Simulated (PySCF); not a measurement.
Calculation: TPSSh-D3(BJ)/def2-TZVP // r2SCAN-D4/def2-SVP in PySCF. Isolated molecules, 0 K electronic values unless said otherwise. 

Reference species: [Hf(CH3)4] (neutral, multiplicity 1).

```
Quantity                                                        Result
------------------------------------------------------------  --------
mean distance from the central atom to its bonded neighbours   2.218 Å
HOMO                                                          -6.69 eV
coordination number                                                  4
```

Changed species: [Hf(CH3)3(Br)] (1 of 4 CH3 replaced by Br; the reference has 0 of 4 CH3 replaced by Br).

**Question.** Give the shifts of the mean distance from the central atom to its bonded neighbours, HOMO and coordination number.

**Answer.** the mean distance from the central atom to its bonded neighbours rises by 0.066 Å, to 2.284 Å; the HOMO falls by 0.40 eV, to -7.09 eV; the coordination number is nearly the same.
